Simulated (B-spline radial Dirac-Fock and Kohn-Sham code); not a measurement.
## No⁺: non-radiative channels of the 3s vacancy

System: No⁺, [Rn] 5f14 7p1 (an excited configuration).

Level of theory: independent-particle rates on relativistic LDA orbitals of the hole state (multipoles up to L = 3, Coulomb Auger matrix elements, transition energies from Dirac-Fock); a B-spline atomic structure program. Kinetic energies are configuration averages from the vacuum level; the two-hole energies are estimated from single-hole states.

| transition | kinetic energy (eV) | width (meV) | share (%) |
| --- | --- | --- | --- |
| M1-M2O2 | 1.69 | 395 | 1.8 |
| M1-M3N2 | 10.24 | 1040 | 4.8 |
| M1-M2O3 | 112.6 | 411 | 1.9 |
| M1-M3N3 | 440.4 | 532 | 2.5 |
| M1-M4N1 | 483.4 | 562 | 2.6 |
| M1-M5N1 | 769.4 | 746 | 3.5 |
| M1-M3N5 | 838.1 | 555 | 2.6 |
| M1-M3N6 | 1264.0 | 4280 | 19.9 |
| M1-M3N7 | 1286.1 | 5020 | 23.4 |
| M1-M3O7 | 1938.4 | 444 | 2.1 |

Coster-Kronig rates are the weakest part of this model and often come out 1.5 to 2.5 times too large. The listed channels hold 65 % of the non-radiative rate. Summed by principal shells, of 21.5 eV in all: MMN 72.4 %, MMO 17.1 %, MNN 6.3 %, MNO 2.1 %, MMP 1.6 %.

Values without a named source are computed, but for edge energies of neutral atoms, which are taken from tables.
